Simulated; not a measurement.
`CB[SiH](C)S` → `CBC` + `[SiH]S`  (silylene formation by 1,1-elimination)

Calculated with an electronic-structure code (gas phase, PBE0-D4/def2-TZVP geometries, no zero-point term in ΔE). CBS: MP2 limit from def2 TZ/QZ plus the TZ coupled-cluster correction, frozen cores. This one scheme is used for every species. DFT in def2-TZVPP. B3LYP here is the variant with VWN-RPA as its local correlation; programs differ in this. One conformer a species, not always the lowest. Close contacts that the SMILES don't draw, and that count in the energies: S···B 2.12 Å in `CB[SiH](C)S`.

CCSD(T)/CBS gives +32.8 kcal/mol.

Another level gave +21.1 kcal/mol. Which?
A. B97M-V/def2-TZVPP
B. BLYP/def2-TZVPP
C. r2SCANh/def2-TZVPP
D. B3LYP-D4/def2-TZVPP

B. BLYP 21.1, r2SCANh 36.3, B3LYP-D4 29.6, B97M-V 31.7 kcal/mol.

Largest T1 diagnostic among the species: 0.016.

The D4 term adds +5.6 kcal/mol with B3LYP and +3.1 kcal/mol with PBE0; it sums over pairs of atoms, weighted by their polarisabilities, and B3LYP, whose exchange is more repulsive, gets the larger term. In def2-TZVPP, CCSD(T) changes the Hartree–Fock value by +15.9 kcal/mol (the triples alone add +2.7 kcal/mol) and MP2 changes it by +21.1 kcal/mol. At CCSD(T), def2-SVP lies −3.4 kcal/mol from the extrapolated value and def2-TZVPP −1.0 kcal/mol.

CCSD(T)/CBS has its own doubt, a few kJ/mol and more with outer-core shells, so smaller differences from it don't rank the levels.

Wall times of runs on species here (4 to 14 atoms): CCSD(T)/def2-SVP single point (3 runs), 0.5 to 9 s each; B3LYP-D4/def2-TZVPP single point (3 runs), 1.4 to 8 s each; PBE0-D4/def2-TZVP relaxation (3 runs), 8.5 to 43 s each; PBE0-D4/def2-TZVP vibrational analysis (3 runs), 30 s to 3.9 min each. They ran on 2 to 4 threads of Arm Neoverse V2 (where recorded). Some hosts were shared with other jobs. The program was a development build.
